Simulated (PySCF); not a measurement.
Al(H)(Me)2(PH3) (C₂H₁₀AlP), SMILES P.[CH3][AlH][CH3] (of its parts, which are bonded in the computed structure), neutral, multiplicity 1.

Geometry optimised at B3LYP-D3(BJ)/def2-SVP.

Two levels are set side by side: PBE/def2-TZVP (PySCF) and CAM-B3LYP/def2-TZVP (PySCF). Same geometry, gas phase. Differences are taken from unrounded values.

| quantity | PBE |
|---|---|
| orbital gap (eV) | 4.88 |
| highest occupied level (eV) | -5.97 |
| lowest empty level (eV) | -1.09 |
| dipole moment (D) | 3.55 |
| mean polarisability (bohr³) | 86.5 |

Problem. These are the PBE values. What does CAM-B3LYP give? (An estimate is asked for; the answer gives what the named calculation found.)

Solution. 
| quantity | CAM-B3LYP | PBE minus CAM-B3LYP |
|---|---|---|
| orbital gap (eV) | 9.45 | -4.57 |
| highest occupied level (eV) | -8.58 | 2.62 |
| lowest empty level (eV) | 0.87 | -1.96 |
| dipole moment (D) | 3.73 | -0.18 |
| mean polarisability (bohr³) | 81.4 | 5.1 |

PBE's occupied levels lie high since its potential decays too fast outside the molecule; exact exchange lowers them and widens the gap. PBE's more diffuse valence density responds more strongly to a field. Differences between two approximate levels are no errors against the true value.

Rough cost on one machine, each run with all the roots and properties that it gave: CAM-B3LYP against PBE within a factor of 2.
